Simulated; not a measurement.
Exchange energies: the exact (Fock) value of the Kohn-Sham orbitals and density-functional approximations, in hartree. Species: Lr+ [Rn] 5f14 7s2; Cd2+ [Kr] 4d10; Mg+ [Ne] 3s1. Method: non-relativistic Kohn-Sham, r2SCAN, spin-polarised, spherical densities, point nucleus; meta-GGA in the generalised Kohn-Sham scheme; computed with a radial shooting solver on a logarithmic mesh with Libxc functionals. Every spin shell is full or empty, so the densities are truly spherical. Functionals are evaluated on that one density, not self-consistently.

functional	Lr+	Cd2+	Mg+
exact	-519.692	-148.556	-15.8413
LDA	-502.21	-141.17	-14.478
PBE	-518.11	-147.87	-15.765
RPBE	-518.60	-148.17	-15.875
OPTX	-531.19	-150.31	-15.848
AM05	-503.01	-141.70	-14.673
SOGGA	-511.37	-145.07	-15.252
B86b	-519.70	-148.50	-15.871
G96	-522.28	-149.02	-15.866
revTPSS	-515.21	-147.17	-15.808
r2SCAN	-518.56	-148.41	-15.866
MS2	-516.28	-147.67	-15.890
MVS	-519.96	-148.67	-15.828

Timing: 3 timed runs behind this took 0.14 to 0.36 s of wall time each, on one thread (processor not recorded).
